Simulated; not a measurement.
One start relaxed at several levels (unnamed code in def2-TZVP with def2 ECPs; PBE unrestricted, r2SCAN unrestricted, B3LYP (VWN5) unrestricted, PBE0 unrestricted): [ZrCl3]+, multiplicity 1.

```xyz
4

Zr     0.1722     0.7161     0.4607
Cl     1.8114    -0.4322    -0.5924
Cl    -0.7869    -1.0604     1.4641
Cl    -1.1967     0.7765    -1.3324
```
Charge +1, spin multiplicity 1.

Bonds are judged by distance (1.2 times the sum of covalent radii, 1.32 for bridging hydrogen, 1.5 where pieces are held stiffly; atoms across a flat four-ring of two O, N, S or halogen bridges, and doubly bridged s-block atoms, are not joined).

```tsv
level	first stationary point	lowering from it (kcal/mol)	final structure	point group	Cl–Zr bonds (Å)	lowest mode (cm⁻¹)	rough cost (core-s, shared machine)
PBE	minimum	0.0	same bonds, pyramidal, angles summing to 323°	C3v	2.268	99	100
r2SCAN	minimum	0.0	same bonds, pyramidal, angles summing to 324°	C3v	2.261	98	200
B3LYP (VWN5)	minimum	0.0	same bonds, pyramidal, angles summing to 329°	C3v	2.272	91	200
PBE0	minimum	0.0	same bonds, pyramidal, angles summing to 327°	C3v	2.253	93	200
```

No other multiplicity that converged ends lower. At the end point <S²> = 0.00. Spin–orbit coupling is left out, which matters for heavy atoms.
